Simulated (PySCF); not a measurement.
**Stretching AtS**

Set-up: basis At cc-pVTZ-PP with ECP60, S cc-pV(T+d)Z; scalar-relativistic core potentials; PySCF 2.14. Energies in eV from At + S in their ground configurations at the same level. State: ²Π (doublet), unpaired electrons π ↑.

All columns are PBE0. A positive dipole means At(−)S(+).

| R (Å) | E (eV) | μ (D) | Mulliken charge on At (basis-dependent) | HOMO (eV) | LUMO (eV) | Mayer bond order | ⟨S²⟩ |
| --- | --- | --- | --- | --- | --- | --- | --- |
| 2.071 | -0.979 | -1.84 | 0.28 | -5.90 | -3.84 | 1.66 | 0.75 |
| 2.167 | -1.742 | -1.84 | 0.27 | -6.11 | -4.00 | 1.59 | 0.76 |
| 2.264 | -2.144 | -1.79 | 0.26 | -6.29 | -4.15 | 1.53 | 0.76 |
| 2.336 | -2.277 | -1.71 | 0.24 | -6.43 | -4.24 | 1.48 | 0.76 |
| 2.408 | -2.308 | -1.62 | 0.22 | -6.55 | -4.33 | 1.43 | 0.76 |
| 2.480 | -2.263 | -1.52 | 0.19 | -6.67 | -4.40 | 1.39 | 0.76 |
| 2.577 | -2.121 | -1.37 | 0.16 | -6.82 | -4.47 | 1.32 | 0.76 |
| 2.697 | -1.863 | -1.19 | 0.13 | -6.98 | -4.54 | 1.25 | 0.76 |
| 2.841 | -1.497 | -1.00 | 0.09 | -7.13 | -4.59 | 1.16 | 0.77 |
| 3.034 | -1.005 | -0.76 | 0.06 | -7.29 | -4.95 | 0.98 | 0.87 |

A fit through these points gives, at Re = 2.397 Å, μ = -1.64 D and dμ/dR = 1.33 D/Å; the reduced mass is 27.75 u.

How strong is the fundamental in the double-harmonic approximation, I = 42.26·(dμ/dR)²/μred km/mol?

I = 42.26·(1.33)²/27.75 = 2.69 km/mol at PBE0.

⟨S²⟩ of the unrestricted solution departs from its pure value on part of the curve, where spin states mix. Spin–orbit coupling is left out, which matters for elements this heavy, above all for dissociation energies. The state is the lowest determinant that a PBE0 search found; another state may lie lower at other levels.
